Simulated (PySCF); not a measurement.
**Bond energies at PBE/def2-TZVPP beside a composite method**

PySCF, lowest determinants of a PBE0 search. The composite is CCSD(T) extrapolated to the basis-set limit from two correlation-consistent sets, with core-valence (CV) and scalar-relativistic (SR) terms as its label shows; it has no spin–orbit coupling and nothing beyond (T).

```csv
species,state (unpaired electrons),De PBE (eV),De composite (eV),composite,dissociates to
SrF,doublet (σ ↑),5.75,5.51,CCSD(T)/CBS(DT)+CV,Sr + F
TeC,singlet (closed shell),5.37,4.99,CCSD(T)/CBS(TQ)+CV,Te + C
IO,doublet (π ↑),3.18,2.44,CCSD(T)/CBS(TQ),I + O
PS,doublet (π ↑),4.89,4.49,CCSD(T)/CBS(TQ)+SR,P + S
AtCl,singlet (closed shell),2.58,2.36,CCSD(T)/CBS(TQ)+CV,At + Cl
GeS,singlet (closed shell),6.00,5.68,CCSD(T)/CBS(DT)+CV,Ge + S
NaB,"triplet (σ ↑, π ↑)",1.06,0.78,CCSD(T)/CBS(DT)+CV+SR,Na + B
BeI,doublet (σ ↑),2.91,2.61,CCSD(T)/CBS(TQ)+CV,Be + I
```

Task: Does PBE bind more or less than the composite, by how much on average, and where is the difference largest?

Result: PBE/def2-TZVPP binds more on average, method and basis taken together: the mean signed difference is +0.36 eV and the mean absolute one 0.36 eV; it is largest for IO (+0.74 eV).

The molecules are drawn from runs that passed checks on state, spin purity and fit, so the hardest cases are missing and the errors look smaller than over all diatomics.

Correlated steps freeze the inner cores (2 to 15 orbitals); shallow outer-core shells are correlated. Spin–orbit coupling is left out, which matters for elements this heavy, above all for dissociation energies. Where the molecule has an RHF reference, its open-shell atoms are computed with UHF. The CCSD T1 diagnostic is raised in GeS, IO, TeC, a sign that a single reference may not be enough there. States were picked by a PBE0 search and need not be the measured ground states.
